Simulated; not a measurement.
Two structures of CH8Cl2OSi2, closed shell, reached by relaxing down either side of one saddle point (PBE0-D4/def2-TZVP). Energies are electronic, without zero-point energy. Program: an electronic-structure code. Basis: def2-TZVPP and def2-QZVPP. Cores are frozen in the correlated methods. Extrapolation: Hartree–Fock as exp(−7.88 √X), correlation as X^−2.97. First:

```json
{"atom": "Si1", "x (Å)": "-0.1965", "y (Å)": "-0.0792", "z (Å)": "-1.1096"}
{"atom": "Si2", "x (Å)": "0.8029", "y (Å)": "-1.6490", "z (Å)": "0.3173"}
{"atom": "Cl3", "x (Å)": "0.1937", "y (Å)": "-0.6410", "z (Å)": "-3.0588"}
{"atom": "Cl4", "x (Å)": "-2.2622", "y (Å)": "-0.1822", "z (Å)": "-0.8909"}
{"atom": "C5", "x (Å)": "0.3290", "y (Å)": "1.6836", "z (Å)": "-0.9024"}
{"atom": "H6", "x (Å)": "-0.7415", "y (Å)": "0.0314", "z (Å)": "2.8052"}
{"atom": "O7", "x (Å)": "-0.8180", "y (Å)": "0.4580", "z (Å)": "1.9485"}
{"atom": "H8", "x (Å)": "1.5558", "y (Å)": "-2.6392", "z (Å)": "-0.4996"}
{"atom": "H9", "x (Å)": "1.7557", "y (Å)": "-0.9727", "z (Å)": "1.2356"}
{"atom": "H10", "x (Å)": "-0.2294", "y (Å)": "-2.3734", "z (Å)": "1.1024"}
{"atom": "H11", "x (Å)": "1.4025", "y (Å)": "1.7720", "z (Å)": "-1.0867"}
{"atom": "H12", "x (Å)": "-0.2009", "y (Å)": "2.3221", "z (Å)": "-1.6123"}
{"atom": "H13", "x (Å)": "0.1150", "y (Å)": "2.0101", "z (Å)": "0.1168"}
{"atom": "H14", "x (Å)": "-1.7060", "y (Å)": "0.2595", "z (Å)": "1.6345"}
```

Second:

```csv
atom,x (Å),y (Å),z (Å)
Si1,-1.4187,0.7862,-0.5754
Si2,1.6763,-1.9605,0.9311
Cl3,-1.2629,-1.1445,-1.2588
Cl4,-2.9610,1.6407,-1.6232
C5,0.1478,1.7063,-0.8441
H6,0.7914,-0.9886,1.6217
O7,-1.7596,0.7849,1.0140
H8,2.1801,-1.3582,-0.3296
H9,2.8301,-2.2834,1.8099
H10,0.9230,-3.2018,0.6276
H11,0.9605,1.2271,-0.2946
H12,0.4028,1.7234,-1.9048
H13,0.0402,2.7341,-0.4910
H14,-2.5499,0.3344,1.3172
```

Which bonds change from the first to the second?

CH₆Cl₂Si₂ ([CH3][Si]([SiH3])([Cl])[Cl]) + H₂O → CH₄Cl₂OSi ([CH3][Si]([OH])([Cl])[Cl]) + SiH₄; bonds formed: Si1–O7, Si2–H6; bonds broken: Si1–Si2, H6–O7.

Give the saddle point's structure and its height above each. (An estimate is asked for; the value comes from the calculation.)

The calculation gives: 188.3 kJ/mol above the first and 289.4 kJ/mol above the second (CCSD(T) at an estimated basis limit (MP2 extrapolated from triple and quadruple zeta, plus CCSD(T) − MP2 in triple zeta)).
```xyz
14
angstrom
Si -0.8098 0.2842 -0.4477
Si 1.1239 -1.4140 0.6500
Cl -1.2346 -1.2989 -1.6882
Cl -2.5110 1.4816 -0.8744
C 0.5438 1.4762 -0.8691
H -0.6298 -0.6371 1.3784
O -1.3748 0.1324 1.2574
H 1.8261 -1.4618 -0.6670
H 2.1409 -0.9214 1.6343
H 0.8384 -2.8399 1.0083
H 1.4910 0.9719 -1.0537
H 0.2513 2.0634 -1.7423
H 0.6663 2.1578 -0.0223
H -2.3217 0.0056 1.4363
```

T1 diagnostic: at most 0.012.

Labels in which every atom is bracketed show which atoms are joined, not bond orders.

For scale, one of the runs: CCSD(T)/def2-TZVPP, 342 basis functions, launched by `dft run in.yaml --threads 4 --pin off --events-out ev --progress --plain --max-ram 66560MiB --backend cuda --devices 0, --max-vram 37GiB`. Hardware: 4 CPU threads of an AMD EPYC 7R13 and a share of one NVIDIA H100, shared host. Wall time 15 s; peak host memory 0.86 GiB.
